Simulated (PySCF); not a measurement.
Zero-point energy (kcal/mol) of eight boron compounds: PBE-D3(BJ) beside PBE0-D3(BJ), computed with PySCF for isolated molecules in the bases named; differences from unrounded values. The eight are the first of their class met in an unordered collection, after screening for sound electronic states; none was chosen by its value. Each level has its own optimised geometry.

| molecule | basis | PBE0-D3(BJ) | PBE-D3(BJ) | difference |
|---|---|---|---|---|
| B(H)2(OH)(HNMe2) (C2H10BNO), SMILES OB.CNC (of its parts, which are bonded in the computed structure), neutral, multiplicity 1 | def2-SVP | 83.68 | 80.90 | -2.78 |
| B(Cl)(Me)2(OH2) (C₂H₈BClO), SMILES CB(C)Cl.O (of its parts, which are bonded in the computed structure), neutral, multiplicity 1 | def2-SVP | 66.04 | 63.83 | -2.22 |
| B(CCH)3 (C6H3B), SMILES C#CB(C#C)C#C | def2-SVP | 38.81 | 37.47 | -1.34 |
| B(All)(F)(H) (C3H6BF), SMILES C=CCBF | def2-SVP | 53.55 | 51.83 | -1.72 |
| B(F)(Me)(SMe) (C2H6BFS), SMILES FB(C)SC | def2-SVP | 51.98 | 50.34 | -1.64 |
| B(Cl)(Me)(SMe) (C₂H₆BClS), SMILES CSB(C)Cl | def2-SVP | 51.02 | 49.43 | -1.58 |
| C4H9B, SMILES C=CBCC | def2-SVP | 75.49 | 73.11 | -2.39 |
| BBrH₄N₂, SMILES NB(N)Br | def2-SVP | 36.78 | 35.48 | -1.30 |

PBE-D3(BJ) lies below PBE0-D3(BJ) in 8 and above it in 0 of the eight; the mean signed difference is -1.87 and the largest -2.78 kcal/mol.
